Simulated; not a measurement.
Consider the formal exchange of groups at a Te–Si bond: `[SeH][SiH2][TeH]` + `CCCCl` → `ClC[TeH]` + `CC[SiH2][SeH]`.

Program: an electronic-structure code. Geometries: PBE0-D4/def2-TZVP. ΔE: electronic, gas phase. CCSD(T)/CBS is the MP2 limit (def2-TZVPP, def2-QZVPP) plus CCSD(T) − MP2 in def2-TZVPP, frozen cores. Functionals use def2-TZVPP. Elements past krypton have def2 core potentials. For Se, Te outer-core shells are correlated without core-valence functions, which leaves a few kJ/mol of doubt a bond. Scalar relativity is left out up to krypton. One conformer a species, not always the lowest.

`[SeH][SiH2][TeH]`:

Z-matrix (Å, degrees):
```
Si
Te 1 2.485
Se 1 2.278 2 108.3
H 1 1.485 2 104.6 3 120.3
H 1 1.483 2 112.2 3 -121.2
H 2 1.658 1 91.3 3 64.3
H 3 1.472 1 93.2 2 -166.2
```

`CCCCl`:

Z-matrix (Å, degrees):
```
C
C 1 1.517
H 1 1.091 2 111.0
H 1 1.092 2 111.0 3 120.1
H 1 1.094 2 111.1 3 -120.0
C 2 1.511 1 114.0 3 61.1
H 2 1.094 1 110.4 3 -61.9
H 2 1.097 1 109.9 3 -179.2
Cl 6 1.790 2 112.2 1 -64.7
H 6 1.089 2 111.6 1 176.4
H 6 1.091 2 111.6 1 54.3
```

`ClC[TeH]`:

Cartesian coordinates in Å:
```
Cl 0.640 0.135 2.026
C 0.225 -0.317 0.370
Te -0.656 1.382 -0.619
H 1.136 -0.611 -0.143
H -0.488 -1.134 0.406
H -0.856 0.544 -2.040
```

`CC[SiH2][SeH]`:

Cartesian coordinates in Å:
```
C -0.404 -0.822 1.302
C -0.003 0.524 0.711
Si -0.234 0.648 -1.143
Se 0.965 -0.925 -2.289
H -1.460 -1.038 1.118
H -0.246 -0.847 2.382
H 0.177 -1.635 0.859
H -0.588 1.337 1.159
H 1.046 0.748 0.935
H -1.640 0.352 -1.526
H 0.132 2.008 -1.619
H 2.256 -0.349 -1.888
```

```json
{"level": "PBE", "ΔE (kcal/mol)": "19.9"}
{"level": "MP2/def2-TZVPP", "ΔE (kcal/mol)": "19.7"}
{"level": "SCS-MP2/def2-QZVPP", "ΔE (kcal/mol)": "19.2"}
{"level": "HF/CBS(def2)", "ΔE (kcal/mol)": "21.6"}
```

(1) What does CCSD(T)/CBS give? (An estimate is asked.)

Largest T1 diagnostic among the species: 0.010.

Results:

(1) Computed: +19.5 kcal/mol. The listed levels differ from it by 0.4, 0.2, -0.3, 2.1 kcal/mol.

From PBE to PBE0 (25 % exact exchange), in def2-TZVPP and without D4, ΔE moves by +1.1 kcal/mol. In def2-TZVPP, CCSD(T) changes the Hartree–Fock value by −2.6 kcal/mol (the triples alone add −0.3 kcal/mol) and MP2 changes it by −2.1 kcal/mol.

CCSD(T)/CBS has its own doubt, a few kJ/mol and more with outer-core shells, so smaller differences from it don't rank the levels.

Wall-clock times of runs on species here (6 to 12 atoms): PBE0-D4/def2-TZVPP single point (4 runs), 1.3 to 4.2 s each; MP2/def2-QZVPP single point (4 runs), 7.5 to 34 s each; PBE0-D4/def2-TZVP relaxation (4 runs), 16 to 25 s each; PBE0-D4/def2-TZVP vibrational analysis (3 runs), 45 s to 3.3 min each; CCSD(T)/def2-TZVPP single point (4 runs), 20 s to 7.6 min each. They ran on 2 to 4 threads of various Arm Neoverse and Intel Xeon processors. The hosts were shared, so the times are rough. The program was a development build.
